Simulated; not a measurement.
Molecule: B2H6, charge 0, multiplicity 1. 
Structure (B3LYP-D3(BJ)/def2-TZVP minimum search):
```xyz
8

B      0.8790     0.0024     0.0017
B     -0.8790    -0.0024    -0.0017
H     -0.0027     0.9741    -0.0040
H      1.4545     0.0082     1.0391
H      1.4585    -0.0002    -1.0335
H      0.0027    -0.9741     0.0040
H     -1.4585     0.0002     1.0335
H     -1.4545    -0.0082    -1.0391
```
Charge 0, spin multiplicity 1.

Basis-set convergence of Hartree-Fock and CCSD(T) correlation energies (hartree) with the program. Valence correlation only, unless marked. Spin-orbit coupling is left out. Non-relativistic.

```json
[
 {"basis": "aug-cc-pVDZ", "functions": "100", "E(HF)": "-52.81677", "E(corr, CCSD(T))": "-0.27193", "rough core time": "under 20 s"},
 {"basis": "aug-cc-pVTZ", "functions": "230", "E(HF)": "[?]", "E(corr, CCSD(T))": "[?]", "rough core time": "20 s"}
]
```

Task: Fill in the missing entries.

Result: 
- aug-cc-pVTZ, E(HF): -52.83532
- aug-cc-pVTZ, E(corr, CCSD(T)): -0.31112
